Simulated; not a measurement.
F4S, charge -1, doublet, at a GFN2-xTB geometry (a state made from the parent by changing its charge; the spin is typed, not shown lowest) (a gas-phase anion, which may not be bound at this level); PBE0/6-31G* in the program.

A correct input:

The input:
Input:
```yaml
crystal:
  periodic: [false, false, false]
  atoms:
    - {symbol: F, position_ang: [-0.92222279, 1.50014927, 0.29508585]}
    - {symbol: S, position_ang: [-0.00000000, 0.00000000, 0.00000000]}
    - {symbol: F, position_ang: [-1.04730232, -0.36878659, -1.39827489]}
    - {symbol: F, position_ang: [1.04730232, 0.36878659, 1.39827489]}
    - {symbol: F, position_ang: [0.92222279, -1.50014927, -0.29508585]}
basis:
  gaussian:
    orbitals: 6-31G*
hamiltonian:
  xc: pbe0
total_charge: -1
magnetization: {spin_polarized: true, initial_magnetization: 1}
```

It converges to -796.96131 Eh.

Edit:
Input:
```diff
 hamiltonian:
-  xc: pbe0
+  xc: pe0
 total_charge: -1
```

### Question
What happens when this is run?

### Answer
The functional is misspelt as pe0. The program stops before any SCF cycle: `Error: YAML parse error: error: line 13 column 7: hamiltonian.xc: unknown variant 'pe0', expected one of 'lda', 'lda-pw', 'pw92', 'pbe', 'pbesol', 'rpbe', 'revpbe', 'blyp', 'pbe0', 'revpbe0', 'b3lyp', 'b3lyp5', 'hse06', 'wpbeh', 'hiss', 'lc_wpbe', 'cam_b3lyp',`.

Edit:
Input:
```diff
   gaussian:
-    orbitals: 6-31G*
+    orbitals_basis: 6-31G*
 hamiltonian:
```

### Question
What happens when this is run?

### Answer
A key is misspelt. The program stops before any SCF cycle: `Error: YAML parse error: error: line 11 column 5: unknown field 'orbitals_basis', expected one of orbitals, fitting, final_grid, nuclear_model, ghost_atoms, point_charges, symmetry_tolerance_ang, pivot_positions_ang, initial_orbitals, maximum_overlap, occupati`.

Edit:
```diff
 total_charge: -1
-magnetization: {spin_polarized: true, initial_magnetization: 1}
+magnetization: {spin_polarized: true, initial_magnetization: 2}
```

### Question
What does the program do after this edit?

### Answer
initial_magnetization was given the multiplicity, not the unpaired electrons. The program stops before any SCF cycle: `Error: a molecule whose nuclei and cores have a total charge of 52 cannot have a net charge of -1 together with 2 unpaired electrons`.

Edit:
```diff
 magnetization: {spin_polarized: true, initial_magnetization: 1}
+scf:
+  occupations: {method: fixed}
```

### Question
Predict the outcome of the edited job.

### Answer
A plane-wave key was typed in a Gaussian-basis run. The program stops before any SCF cycle: `Error: invalid value for 'basis.gaussian': such a run doesn't read scf.occupations; remove what it names`.
